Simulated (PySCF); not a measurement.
A survey of $^{29}$Si NMR shifts

Level of theory: PBE0/pcSseg-1 with gauge-including orbitals, structure optimised with GFN2-xTB, in PySCF 2.14.0 with density-fitted response routines (gas phase, one computed conformer, no relativistic terms, fast rotation and ring inversion assumed for equivalent nuclei).

Shieldings were converted by a linear fit to measured shifts: $^{29}$Si (scatter 8.9 ppm rms, 25.8 ppm with the 6 outliers that the fit left out vs TMS, solution or neat liquid). A few per cent of atoms miss by over 2 rms, more outside the fitted compound classes.

Give the $^{29}$Si shifts of `C=C[C@@H](N)C[SiH2][SiH2]F`, `C[SiH2]C[C@H](CF)[SiH2]F`, `O=C/C=C(/F)[SiH2]OC=O`, `CO/C(C#N)=C\[SiH2][SiH2]C`, `CN[C@@]1(C)C[Si@H](F)[SiH2]1`, `CCN[SiH2]S`.

## Answers


```
                                                      compound                                               environment  δ (ppm)
   [CH2:1]=[CH:2][C@@H:3]([NH2:4])[CH2:5][SiH2:6][SiH2:7][F:8]                         Si7: silicon bonded to F, Si, 2 H     -9.1
   [CH2:1]=[CH:2][C@@H:3]([NH2:4])[CH2:5][SiH2:6][SiH2:7][F:8]                         Si6: silicon bonded to C, Si, 2 H    -75.0
      [CH3:1][SiH2:2][CH2:3][C@H:4]([CH2:5][F:6])[SiH2:7][F:8]                          Si7: silicon bonded to C, F, 2 H      6.1
      [CH3:1][SiH2:2][CH2:3][C@H:4]([CH2:5][F:6])[SiH2:7][F:8]                           Si2: silicon bonded to 2 C, 2 H    -40.6
                                         O=C/C=C(/F)[SiH2]OC=O                               silicon bonded to C, O, 2 H    -47.5
[CH3:1][O:2]/[C:3]([C:4]#[N:5])=[CH:6]\[SiH2:7][SiH2:8][CH3:9]                         Si8: silicon bonded to C, Si, 2 H    -71.2
[CH3:1][O:2]/[C:3]([C:4]#[N:5])=[CH:6]\[SiH2:7][SiH2:8][CH3:9]                         Si7: silicon bonded to C, Si, 2 H    -80.1
 [CH3:1][NH:2][C@@:3]1([CH3:4])[CH2:5][Si@H:6]([F:7])[SiH2:8]1  Si6: silicon bonded to C, F, Si, H, in a 4-membered ring     22.4
 [CH3:1][NH:2][C@@:3]1([CH3:4])[CH2:5][Si@H:6]([F:7])[SiH2:8]1   Si8: silicon bonded to C, Si, 2 H, in a 4-membered ring    -41.0
                                                    CCN[SiH2]S                               silicon bonded to N, S, 2 H    -33.6
```

Timing: 6 timed runs behind this (PBE0/pcSseg-1 NMR shielding; inputs of 14 to 20 atoms) took 27 to 85 s of wall time each (median 54 s), on one thread of Arm Neoverse N1 or Arm Neoverse V1. The hosts were shared with other jobs.
